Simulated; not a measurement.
Ru₃C₁₂O₁₂⁺, that is Ru3(CO)12 D3h with one electron fewer. The state is a doublet with charge 1. Geometry PBE-D4/def2-SVP.

```
atom   x (Å)   y (Å)   z (Å)
 Ru1   0.358   1.295  -0.961
  C2   2.252   0.989  -0.622
  O3   3.399   0.936  -0.516
  C4   0.739   1.298  -2.838
  O5   0.979   1.310  -3.965
  C6   0.609   3.122  -0.446
  O7   0.771   4.223  -0.147
  C8  -1.499   1.724  -1.387
  O9  -2.535   2.096  -1.726
Ru10  -0.217   0.350   1.651
 C11  -0.230   1.638   3.059
 O12  -0.239   2.410   3.912
 C13  -0.742  -1.095   2.780
 O14  -1.065  -1.964   3.463
 C15   1.682  -0.011   1.952
 O16   2.771  -0.225   2.259
 C17  -2.068   0.772   1.199
 O18  -3.188   1.012   1.068
Ru19  -0.094  -1.501  -0.797
 C20   0.031  -2.507  -2.414
 O21   0.104  -3.119  -3.386
 C22  -1.953  -1.047  -1.179
 O23  -3.068  -0.912  -1.433
 C24  -0.599  -3.005   0.261
 O25  -0.911  -3.914   0.897
 C26   1.807  -1.790  -0.432
 O27   2.905  -2.085  -0.252
```

In the def2 sets Ru takes a core potential; there is no spin–orbit coupling. Single mean-field runs in def2-TZVP are fitted with def2-universal-jkfit. No other spin state of charge 1 was run.

Problem. Estimate the α-spin orbital energies around the gap (eV) with PBE-D4/def2-TZVP, PBE0-D4/def2-TZVP.

Solution. 
| orbital | PBE-D4/def2-TZVP | PBE0-D4/def2-TZVP |
| --- | --- | --- |
| HOMO−5 | -11.34 | -12.57 |
| HOMO−4 | -11.23 | -12.44 |
| HOMO−3 | -11.09 | -12.31 |
| HOMO−2 | -10.34 | -11.19 |
| HOMO−1 | -10.32 | -11.18 |
| HOMO | -9.80 | -10.70 |
| LUMO | -7.38 | -6.69 |
| LUMO+1 | -6.76 | -5.83 |
| LUMO+2 | -6.55 | -5.60 |
| LUMO+3 | -6.40 | -5.45 |
| LUMO+4 | -6.13 | -5.13 |
| LUMO+5 | -6.07 | -5.09 |
| β HOMO | -10.16 | -10.87 |
| β LUMO | -9.47 | -8.70 |

Wall time of the runs with 27 atoms in the input: PBE-D4/def2-TZVP single point, 15 s; PBE0-D4/def2-TZVP single point, 15 s. They ran on one NVIDIA H100 GPU, with 2 threads of AMD EPYC 7R13. Launch command: `dft run in.yaml --threads 2 --pin off --events-out ev --progress --plain --max-ram 32768MiB --backend cuda --devices 0, --max-vram 18GiB`. The times give a sense of scale, and aren't a controlled comparison. The hosts and some GPUs were shared, and the program was a development build.
